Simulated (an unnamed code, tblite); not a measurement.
Cost and result up the ladder for Ga(TeMe2)F3 (C₂H₆F₃GaTe) (13 atoms). Charge 0, multiplicity 1. Geometry: PBE-D4/def2-SVP.

```xyz
13

Ga   -1.492   -0.268    1.327
Te    0.209    1.413    0.030
C    -0.301    0.422   -1.834
C     1.779   -0.001    0.531
H    -0.475   -0.637   -1.569
H     0.525    0.553   -2.554
H    -1.229    0.889   -2.212
H     1.330   -1.003    0.405
H     2.649    0.165   -0.128
H     2.044    0.172    1.591
F    -3.149    0.231    0.947
F    -0.956   -0.196    3.017
F    -0.935   -1.738    0.449
```

The unnamed code on 4 threads of Arm Neoverse V1 on a shared host; xTB runs through tblite. Times are rough, summed over both states, and most runs start from the orbitals of an earlier one. PBE0-D4/def2-TZVP serves as the yardstick here, not as an exact answer. The other state is a doublet.

In the def2 sets Te takes a core potential; there is no spin–orbit coupling. The xTB rows come from tblite.

Raw xTB energies of ions are shifted by several eV.

| level | functions | vertical IE (eV) | difference from PBE0-D4/def2-TZVP (eV) |
| --- | --- | --- | --- |
| PBE0-D4/def2-TZVP | 289 | 10.05 | 0.00 |
| GFN1-xTB | 50 | 14.96 | 4.91 |
| PBE-D4/def2-TZVP | 289 | 9.68 | -0.37 |
| GFN2-xTB | 44 | 14.57 | 4.52 |
| BHLYP-D4/def2-TZVP (with forces) | 289 | 10.23 | 0.18 |

**Question.** Estimate how long each takes.

**Answer.** PBE-D4/def2-TZVP 12 s; PBE0-D4/def2-TZVP 32 s; BHLYP-D4/def2-TZVP (with forces) 38 s. On shared hardware such times vary by a factor of up to 3.
